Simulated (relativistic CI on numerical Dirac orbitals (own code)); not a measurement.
# Electric-dipole lines of Ds LIII

Computed by Dirac-Coulomb-Breit CI, separate exchange-only KLI orbitals for each configuration, a model potential for QED, unscaled Slater integrals (own radial code, finite nucleus).

Configurations in the expansion (outside the closed core [Ar] 3d10): 4s2 4p6 4d10 4f12, 4s2 4p6 4d9 4f13, 4s2 4p6 4d10 4f11 5s, 4s2 4p6 4d8 4f14, 4s2 4p6 4d10 4f10 5s2, 4s2 4p5 4d10 4f13, 4s2 4p6 4d10 4f11 5p, 4s2 4p6 4d10 4f10 5s 5p, 4s2 4p6 4d9 4f12 5s, 4s2 4p6 4d10 4f11 5d, 4s2 4p6 4d9 4f11 5s2, 4s2 4p4 4d10 4f14, 4s2 4p6 4d10 4f10 5s 5d, 4s2 4p6 4d10 4f10 5p2, 4s2 4p6 4d8 4f13 5s, 4s 4p6 4d10 4f13, 4s2 4p6 4d10 4f11 5f, 4s2 4p6 4d9 4f12 5p, 4s2 4p5 4d9 4f14, 4s2 4p6 4d10 4f11 6s, 4s2 4p6 4d10 4f11 5g, 4s2 4p6 4d8 4f13 5d, 4s2 4p5 4d10 4f11 5s2, 4s2 4p5 4d10 4f12 5s, 4p6 4d10 4f14, 4s2 4p6 4d10 4f11 6d, 4s 4p6 4d9 4f14, 4s2 4p6 4d10 4f11 7s, 4s2 4p4 4d10 4f13 5s, 4s 4p5 4d10 4f14, 4s2 4p4 4d10 4f13 5p, 4p6 4d10 4f13 5s. Levels of other configurations are missing.

```tsv
λ vac (nm)	Lower	Upper	A (s⁻¹)	gf	Branching (%)
2.0727	4s2 4p6 4d10 4f12 3H_4 [11]	4s2 4p6 4d9 4f13 3G°_3 [196]	8.39e+12	3.78e+00	92.8
2.0990	4s2 4p6 4d10 4f12 1I_6 [9]	4s2 4p6 4d9 4f13 1H°_5 [185]	7.39e+12	5.37e+00	88.8
2.1052	4s2 4p6 4d10 4f12 3H_5 [5]	4s2 4p6 4d9 4f13 3G°_4 [174]	4.54e+12	2.72e+00	67.6
2.4106	4s2 4p6 4d10 4f12 3H_6 [1]	4s2 4p6 4d9 4f13 3G°_5 [89]	5.91e+12	5.67e+00	95.5
2.4162	4s2 4p6 4d10 4f12 3F_4 [2]	4s2 4p6 4d9 4f13 3D°_3 [90]	4.04e+12	2.47e+00	83.8
2.4593	4s2 4p6 4d10 4f12 3H_5 [5]	4s2 4p6 4d9 4f13 3G°_4 [100]	2.57e+12	2.10e+00	69.2
2.4875	4s2 4p6 4d10 4f11 5s 3I°_7 [15]	4s2 4p6 4d9 4f12 5s 3I_7 [396]	3.04e+12	4.23e+00	95.2
2.4900	4s2 4p6 4d10 4f11 5s 5I°_8 [14]	4s2 4p6 4d9 4f12 5s 5I_8 [384]	3.15e+12	4.98e+00	95.3
2.5071	4s2 4p6 4d10 4f12 3F_4 [2]	4s2 4p6 4d9 4f13 3F°_4 [63]	2.30e+12	1.95e+00	95.8
3.3103	4s2 4p6 4d10 4f11 5s 5I°_8 [14]	4s2 4p6 4d10 4f11 5p 5I_8 [201]	1.86e+12	5.19e+00	61.1
3.3133	4s2 4p6 4d10 4f11 5s 3H°_6 [18]	4s2 4p6 4d10 4f11 5p 3I_7 [208]	2.88e+12	7.12e+00	89.8
3.3137	4s2 4p6 4d10 4f11 5s 3F°_4 [24]	4s2 4p6 4d10 4f11 5p 3G_5 [218]	2.94e+12	5.32e+00	93.5
3.3260	4s2 4p6 4d10 4f11 5s 5G°_6 [30]	4s2 4p6 4d10 4f11 5p 5H_7 [232]	2.70e+12	6.73e+00	86.2
3.3262	4s2 4p6 4d10 4f11 5s 3G°_5 [16]	4s2 4p6 4d10 4f11 5p 3H_6 [203]	2.36e+12	5.08e+00	78.2
3.3283	4s2 4p6 4d10 4f11 5s 5I°_8 [14]	4s2 4p6 4d10 4f11 5p 5K_9 [198]	3.19e+12	1.01e+01	100.0
3.3291	4s2 4p6 4d10 4f11 5s 5I°_7 [26]	4s2 4p6 4d10 4f11 5p 5K_8 [222]	3.17e+12	8.96e+00	99.4
3.3358	4s2 4p6 4d10 4f11 5s 3I°_7 [15]	4s2 4p6 4d10 4f11 5p 3I_7 [200]	1.90e+12	4.76e+00	66.8
3.3371	4s2 4p6 4d10 4f11 5s 3K°_8 [32]	4s2 4p6 4d10 4f11 5p 3L_9 [233]	3.16e+12	1.00e+01	99.3
3.3422	4s2 4p6 4d10 4f11 5s 3I°_7 [15]	4s2 4p6 4d10 4f11 5p 3H_6 [199]	2.61e+12	5.68e+00	97.3
3.3477	4s2 4p6 4d10 4f11 5s 3L°_9 [48]	4s2 4p6 4d10 4f11 5p 3M_10 [256]	3.16e+12	1.12e+01	100.0
```

Terms are leading LS components. Brackets give the number of a level in order of energy, since labels repeat. The list gives strong lines, with weight on those to low levels, without lines whose two gauges differ by over a factor of 2.5, among the lowest 400 of 9992 levels, so that lines to higher ones, which can be the strongest, are missing. Levels whose partners in the same complex of configurations lie outside the list can be far off, and so can their lines. Rates are taken at the computed energies, electric ones in the length gauge.

At this charge energies of transitions that change n are usually good to better than 1 %, and those within a shell (Δn = 0) to a few per cent.

LS names give the leading component of a level, which can be under half, so a name can repeat, a term be missing and a line seem to break the LS rules.

Cost: the run behind this took 9.2 s of wall time on one thread (processor not recorded).
